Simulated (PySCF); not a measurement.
# Db⁷⁵⁺: ionisation energy

Db⁷⁵⁺ [Ar] 3d10 4s2 (1S) → Db⁷⁶⁺ [Ar] 3d10 4s1 (2S), as a difference of total energies. All numbers are calculated (PySCF 2.14, scalar relativity by spin-free X2C-1e, in an uncontracted even-tempered set (17 s from 15 bohr⁻², ratio 2.5; 14 p from 19 bohr⁻², ratio 2.5; 7 d from 34 bohr⁻², ratio 2.5; 4 f from 83 bohr⁻², ratio 2.7; 4 g from 120 bohr⁻², ratio 2.7)). Correlated levels: outer shells: [Ne] frozen; virtual orbitals above 40 to 60 times the deepest correlated orbital energy dropped. The calculations carry no spin-orbit coupling.

```json
{"method": "UHF", "ionisation energy (eV)": "6647.5"}
{"method": "MP2 (outer shells)", "ionisation energy (eV)": "6650.5"}
{"method": "SCS-MP2 (outer shells)", "ionisation energy (eV)": "6650.3"}
{"method": "CCSD (outer shells)", "ionisation energy (eV)": "6650.4"}
{"method": "CCSD(T) (outer shells)", "ionisation energy (eV)": "6650.4"}
```

Q: How much does correlation contribute at CCSD(T) (outer shells)?

A: 6650.4 − (6647.5) = 2.9 eV, measured against UHF.

Breit and QED terms and the two-electron picture change are absent.

For comparison: 6650 ± 100 eV (theoretical estimate listed by NIST; NIST Atomic Spectra Database, ionization energies).
